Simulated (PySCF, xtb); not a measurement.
Al(Cl)3(NH3) (AlCl3H3N), SMILES N.[Cl][Al]([Cl])[Cl] (of its parts, which are bonded in the computed structure), neutral, multiplicity 1.

Harmonic wavenumbers (cm⁻¹) from GFN2-xTB in xtb 6.7.1 at its own minimum, in rising order: 95, 96, 101, 124, 124, 183, 323, 378, 435, 435, 572, 572, 1220, 1477, 1477, 3391, 3397, 3398.

Problem. What does B3LYP-D3(BJ)/def2-SVP (PySCF) give at its own minimum? (The exact figures need the calculation; the answer reports its results.)

Solution. 106, 125, 125, 160, 160, 199, 377, 489, 540, 540, 687, 687, 1227, 1613, 1613, 3439, 3560, 3560. Paired by order, the mean absolute difference is 78 cm⁻¹ and the zero-point energies are 25.4 and 27.5 kcal/mol.
